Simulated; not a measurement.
All-electron atom: Yb II in [Xe] 4f14 6s1 (the NIST ground configuration).

All-electron calculation, Dirac Kohn-Sham, BLYP, spin-unpolarised, spherical densities, finite nucleus; Fermi nuclear charge, rms radius 5.3108 fm. Program: a radial shooting solver on a logarithmic mesh with Libxc functionals.

Energy parts (eV):
total: -382998.62
kinetic: 425381.49
electron-nucleus: -950523.12
Hartree: 150180.23
exchange-correlation: -8037.21

Orbitals (lengths in bohr, moments of r in powers of bohr; r(max) is where P^2 peaks; r(90%) holds 90 % of the orbital's charge):
orbital,occ.,eigenvalue (eV),r(max),<r^4>,<1/r>,r(90%),small-component weight
1s1/2,2,-61163.38,0.01237,7.559e-07,80.62,0.0357,6.90e-02
2s1/2,2,-10362.40,0.07077,0.0001156,19.47,0.129,1.55e-02
2p1/2,2,-9886.070,0.05296,0.00007036,19.44,0.114,1.55e-02
2p3/2,4,-8838.713,0.05938,0.00009806,16.69,0.124,1.42e-02
3s1/2,2,-2340.455,0.1997,0.004345,7.134,0.318,5.03e-03
3p1/2,2,-2129.876,0.1874,0.003875,7.051,0.310,4.97e-03
3p3/2,4,-1907.592,0.2008,0.004960,6.345,0.329,4.59e-03
3d3/2,4,-1548.519,0.1580,0.003443,6.234,0.301,4.47e-03
3d5/2,6,-1499.947,0.1618,0.003714,6.063,0.307,4.36e-03
4s1/2,2,-465.5021,0.4555,0.1055,2.986,0.702,1.63e-03
4p1/2,2,-380.2534,0.4568,0.1176,2.876,0.722,1.54e-03
4p3/2,4,-329.8973,0.4852,0.1514,2.630,0.769,1.39e-03
4d3/2,4,-189.5760,0.4859,0.2078,2.407,0.833,1.20e-03
4d5/2,6,-180.4105,0.4950,0.2258,2.346,0.850,1.16e-03
5s1/2,2,-61.4375,1.071,4.107,1.105,1.75,3.23e-04
5p1/2,2,-38.4235,1.169,7.291,0.9658,2.02,2.51e-04
5p3/2,4,-32.3203,1.261,10.31,0.8773,2.21,2.13e-04
4f5/2,6,-10.3153,0.4802,2.606,1.750,1.36,7.08e-04
6s1/2,1,-9.3394,3.050,300.7,0.3563,5.16,3.78e-05
4f7/2,8,-8.9977,0.4857,3.249,1.714,1.41,6.86e-04
5d3/2,0,-6.6352,1.944,179.0,0.4784,4.52,6.17e-05
5d5/2,0,-6.3520,2.024,206.0,0.4596,4.69,5.68e-05
6p1/2,0,-5.8782,3.832,783.6,0.2801,6.56,2.37e-05
6p3/2,0,-5.4069,4.124,1006,0.2621,6.98,2.14e-05

The highest occupied level is 4f7/2 at -8.998 eV. The density falls to 0.001 e/bohr^3 at r = 4.33 bohr. Summed over all electrons, <r^2> = 50.87 bohr^2, which gives a Langevin (diamagnetic) susceptibility term of -40.3 x 10^-6 cm^3/mol.

Time and hardware: the run behind this took 0.2 s (wall time) on one thread of Intel Xeon Platinum 8375C. The host was shared with other jobs.
